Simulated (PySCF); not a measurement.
In(OEt2)H3, C₄H₁₃InO.
SMILES: `[H][In]([H])([H])<-[O](CC)CC`

The closed-shell ground state was solved at several levels (PySCF, density fitting, gas phase). The structure is a single PBE0-D3(BJ)/def2-SVP conformer in the gas phase; no vibrational or solvent corrections. Atoms past krypton carry effective core potentials; spin–orbit coupling is left out.

| level | basis functions | total energy (Eh) | HOMO (eV) | LUMO (eV) | gap (eV) | dipole (D) |
| --- | --- | --- | --- | --- | --- | --- |
| CAM-B3LYP/def2-SVPD | 239 | -425.2576 | -8.62 | 0.66 | 9.28 | 4.24 |
| KT2/pcSseg-1 (def2-TZVP on In) | 200 | -430.5046 | -6.14 | -1.03 | 5.11 | 4.13 |

(1) Estimate the row for PBE0/pcSseg-1 (def2-TZVP on In), a basis of 200 functions; the other rows only guide the guess.

(2) Over all these levels, which gives the widest orbital gap and which the narrowest?

(3) How far do the dipole and the HOMO energy spread over the levels?

## Answers

(1) Total energy -425.2560 Eh, HOMO -7.26 eV, LUMO -0.13 eV, gap 7.13 eV, dipole 4.23 D.

(2) CAM-B3LYP/def2-SVPD (range-separated hybrid) has the widest, 9.28 eV, and KT2/pcSseg-1 (def2-TZVP on In) (GGA) the narrowest, 5.11 eV. Functional and basis both differ between the two, so the spread mixes both effects.

(3) The dipole runs from 4.13 to 4.24 D (mean 4.20 D) and the HOMO from -8.62 to -6.14 eV.

Wall time of the runs with 19 atoms in the input: PBE0/pcSseg-1 In:def2-TZVP NMR shielding, 33 s; KT2/pcSseg-1 In:def2-TZVP NMR shielding, 39 s; TDDFT CAM-B3LYP/def2-SVPD, 67 s. They ran on one thread of Arm Neoverse V2. This isn't a like-for-like benchmark. The hosts were shared with other jobs, which can slow a run.
